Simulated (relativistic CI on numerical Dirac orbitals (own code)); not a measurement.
## Energy levels of Ac LXXIX

Calculated at this level of theory: Dirac-Coulomb-Breit CI, orbitals from a KLI potential per configuration, QED by a radiative potential, unscaled Slater integrals (own radial code, finite nucleus).

Configuration list (outside the closed core [Ne]): 3s, 3p, 3d, 4s, 4p, 4d, 4f, 5s, 5p, 5d, 5f, 5g, 6s, 6p, 6d, 7s, 7p. Levels of other configurations are missing.

The lowest level is 3s ²S1/2, with 100 % of that term; Hund's rules for 3s give ²S with J = 1/2, in agreement.

```
No.  Configuration  Term    J   E (eV)    %  Next component (%)
  1             3s    ²S  1/2     0.00  100                    
  2             3p   ²P°  1/2   216.44  100                    
  3             3p   ²P°  3/2  1129.64  100                    
  4             3d    ²D  3/2  1364.19  100                    
  5             3d    ²D  5/2  1561.99  100                    
  6             4s    ²S  1/2  5139.23  100                    
  7             4p   ²P°  1/2  5227.92  100                    
  8             4p   ²P°  3/2  5601.96  100                    
  9             4d    ²D  3/2  5690.80  100                    
 10             4d    ²D  5/2  5776.23  100                    
 11             4f   ²F°  5/2  5820.87  100                    
 12             4f   ²F°  7/2  5858.68  100                    
 13             5s    ²S  1/2  7414.40  100                    
 14             5p   ²P°  1/2  7458.64  100                    
 15             5p   ²P°  3/2  7646.39  100                    
 16             5d    ²D  3/2  7689.80  100                    
 17             5d    ²D  5/2  7733.81  100                    
 18             5f   ²F°  5/2  7756.05  100                    
 19             5f   ²F°  7/2  7775.50  100                    
 20             5g    ²G  7/2  7778.52  100                    
 21             5g    ²G  9/2  7790.00  100                    
 22             6s    ²S  1/2  8614.57  100                    
 23             6p   ²P°  1/2  8639.66  100                    
 24             6p   ²P°  3/2  8746.77  100                    
 25             6d    ²D  3/2  8771.25  100                    
 26             6d    ²D  5/2  8796.74  100                    
 27             7s    ²S  1/2  9323.28  100                    
 28             7p   ²P°  1/2  9338.83  100                    
 29             7p   ²P°  3/2  9405.55  100
```

Energies count from the lowest computed level; ° marks odd parity.

The mean weight of the leading LS term, summed over parents, in these 29 levels is 100 %, and that of the leading jj configuration (from the same eigenvectors) 100 %.

At this charge energies of transitions that change n are usually good to better than 1 %, and those within a shell (Δn = 0) to a few per cent.

Run time: the calculation behind this took 0.74 s of wall time on one thread (processor not recorded).
